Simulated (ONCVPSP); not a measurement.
**Scattering properties, ONCV potential for boron (B)**

boron, optimised norm-conserving Vanderbilt (ONCV), made with ONCVPSP 4.0.1 (Wu-Cohen, scalar-relativistic). Core none, reference 1s2 2s1.5 2p1.5. Waves: 1s+2s: rc 0.75 bohr, ncon 4, nbas 8, qcut 20.8 1/bohr, 2 projectors; 2p: rc 4.00 bohr, ncon 4, nbas 8, qcut 2.7 1/bohr, 2 projectors, debl 3.8 Ha; d scattering state at 0.07 Ha: rc 4.20 bohr, ncon 5, nbas 8, qcut 2.7 1/bohr, 1 projector. Local part: polynomial inside 0.65 bohr (lpopt 1, dvloc0 0 Ha). Core correction: none.

The phase is arctan(r·R′/R) of the radial function R(r), unwrapped; energies in Ha, scanned from -8 to 5 Ha. A pole is an energy at which the radial function vanishes at the test radius. The pseudo phase is shifted by a multiple of π to meet the all-electron one at the reference energy, and phase errors are pseudo minus all-electron; the curves can meet again beyond the range given. Levels narrower than the energy grid can be missing from the lists of poles.

Q: For each channel, where are the poles, and over which energies does the pseudopotential scatter like the atom?

A:

| channel | radius (bohr) | reference energy (Ha) | poles, all-electron | poles, pseudo | unbroken range about the reference energy with phases within 0.05 rad | phase error 1 Ha above the reference energy (rad) |
| --- | --- | --- | --- | --- | --- | --- |
| s | 0.76 | -0.35 | -5.86 | -5.86 | the whole range | +0.000 |
| p | 4.07 | -0.14 | -0.09, 0.84, 2.39, 4.57 | -0.09, 1.41, 3.40, 4.72 | below 0.0 | +0.151 |
| d | 4.27 | 0.07 | 0.55, 1.69, 3.41 | 0.56, 2.22 | below 0.7 | +1.163 |

Note: no bound ghost flagged; GHOST(+) flagged for d at 4.1 eV, p at 93.7 eV.

Phases in the p channel:

```tsv
E (Ha)	all-electron	pseudo
-7.96	1.505	1.505
-7.24	1.502	1.502
-6.52	1.498	1.498
-5.80	1.493	1.493
-5.08	1.487	1.487
-4.36	1.480	1.480
-3.64	1.470	1.470
-2.92	1.457	1.457
-2.20	1.437	1.437
-1.48	1.401	1.401
-0.76	1.310	1.311
-0.04	-1.730	-1.716
0.68	-4.628	-4.463
1.40	-5.505	-4.710
2.12	-7.798	-4.828
2.84	-7.954	-5.582
3.56	-10.716	-10.688
4.28	-10.964	-10.951
5.00	-11.043	-11.023
```

Timing: the ONCVPSP run behind this took 4.5 s (wall time) on one thread (processor not recorded).
